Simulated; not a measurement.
Tuning the range parameter of LC-ωPBE so that −HOMO meets the ionisation energy; basis def2-SVP. System: (Me2Ga-mu-NH2)3 (C₆H₂₄Ga₃N₃). The state is a singlet with charge 0. Geometry: PBE-D4/def2-SVP. The ionised state is a doublet.

Geometry of the singlet:

```xyz
36

Ga    0.360   -1.959   -0.159
C     1.301   -2.884    1.334
C    -0.236   -2.913   -1.804
N     1.494   -0.357   -0.692
Ga    1.513    1.292    0.496
C     1.573    0.751    2.412
C     2.800    2.585   -0.313
N    -0.363    2.001    0.148
Ga   -1.886    0.738   -0.333
C    -3.508    1.362    0.647
C    -1.827    0.502   -2.311
N    -1.250   -0.962    0.582
H     0.685   -3.719    1.730
H     2.258   -3.327    0.987
H     1.532   -2.202    2.177
H    -0.954   -3.723   -1.556
H     0.625   -3.393   -2.314
H    -0.729   -2.238   -2.531
H     1.248   -0.071   -1.652
H     2.470   -0.682   -0.770
H     1.629    1.645    3.067
H     2.468    0.131    2.627
H     0.685    0.164    2.725
H     2.778    3.560    0.218
H     2.577    2.782   -1.382
H     3.843    2.208   -0.256
H    -0.306    2.707   -0.601
H    -0.644    2.539    0.982
H    -4.355    0.657    0.519
H    -3.849    2.350    0.273
H    -3.322    1.463    1.737
H    -0.802    0.316   -2.693
H    -2.456   -0.352   -2.633
H    -2.215    1.407   -2.823
H    -2.046   -1.618    0.580
H    -1.093   -0.761    1.581
```

| ω (1/bohr) | HOMO (eV) | LUMO (eV) | vertical IE (eV) | HOMO + IE (eV) |
| --- | --- | --- | --- | --- |
| 0.1 | -7.18 | 1.03 | 7.92 | 0.74 |
| 0.15 | -7.79 | 1.54 | 8.21 | 0.42 |
| 0.2 | -8.31 | 1.93 | 8.53 | 0.22 |
| 0.3 | -9.14 | 2.44 | 9.03 | -0.11 |

**Question.** Where does the tuning condition hold?

**Answer.** Near ω = 0.27 bohr⁻¹, by linear interpolation.

Cost: 8 timed runs behind this (inputs of 36 atoms) needed 3.6 to 18 s of wall time each (median 8 s), on one NVIDIA H100 GPU, with 2 threads of AMD EPYC 7R13. Launch command: `dft run in.yaml --threads 2 --pin off --events-out ev --progress --plain --max-ram 32768MiB --backend cuda --devices 0, --max-vram 18GiB`. The hosts and some GPUs were shared with other jobs. The program was a development build.
